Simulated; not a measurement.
## Two structures, one formula

The two ends of one reaction step of CH$_{6}$AlNO$_{2}$, singlet (PBE0-D4/def2-TZVP).

A:

```xyz
11
angstrom
Al 1.2504 -0.3232 1.0183
N 0.2442 0.4411 -0.5566
C -1.2257 0.4756 -0.4845
O 1.9807 0.9885 1.6030
H 0.6411 1.3716 -0.4051
O 0.9037 -1.9775 1.1382
H 0.5480 0.1260 -1.4729
H -1.6594 1.0893 -1.2759
H -1.5188 0.8887 0.4807
H -1.6191 -0.5377 -0.5609
H 0.4548 -2.5422 0.5157
```

B:

Al1  (0.941, -0.452, 0.631)
N2  (-0.402, -0.371, -0.514)
C3  (-1.277, 0.745, -0.800)
O4  (1.384, 0.866, 1.596)
H5  (0.944, 1.712, 1.585)
O6  (1.867, -1.853, 0.832)
H7  (-0.635, -1.180, -1.069)
H8  (-1.218, 1.070, -1.845)
H9  (-1.002, 1.606, -0.185)
H10  (-2.329, 0.522, -0.580)
H11  (1.727, -2.663, 0.349)
(Å)

Program: an electronic-structure code. Basis: def2-TZVPP. Cores are frozen in the correlated methods. B3LYP uses VWN-RPA correlation.

**Question.** Which structure is lower at CCSD(T), and by how much? (To be estimated.)

**Answer.** The calculation gives: B, by 1.941 eV (electronic energy, against the other). By their contacts, A is CH₆AlNO₂ ([CH3][NH2][Al]([O])[OH]) and B is CH₆AlNO₂ ([CH3][NH][Al]([OH])[OH]).

All methods give the same order:

| method | E(B) − E(A) (eV) |
| --- | --- |
| SPW92 | -1.769 |
| PBE-D4 | -1.713 |
| BLYP-D4 | -1.701 |
| r2SCAN-D4 | -1.888 |
| B97M-V | -1.938 |
| PBE0-D4 | -1.942 |
| B3LYP-D4 | -1.896 |
| r2SCAN0-D4 | -2.043 |
| BHLYP-D4 | -2.123 |
| CAM-B3LYP-D4 | -1.983 |
| wB97X-V | -1.985 |
| wB97M-V | -1.959 |
| B2PLYP | -1.876 |
| PBE-QIDH | -2.001 |
| RPA on PBE | -1.859 |
| HF | -2.371 |
| MP2 | -1.879 |
| CCSD | -2.039 |
| CCSD(T) | -1.941 |

The T1 diagnostic stays at or below 0.017.

Labels in which every atom is bracketed show which atoms are joined, not bond orders.

For scale, one of the runs: CCSD(T)/def2-TZVPP, 250 basis functions, launched by `dft run in.yaml --threads 4 --pin off --events-out ev --progress --plain --max-ram 9574MiB`. Time: 2.8 min of wall clock on 4 CPU threads of an Arm Neoverse V1; the host was shared. Peak host memory: 5.5 GiB.
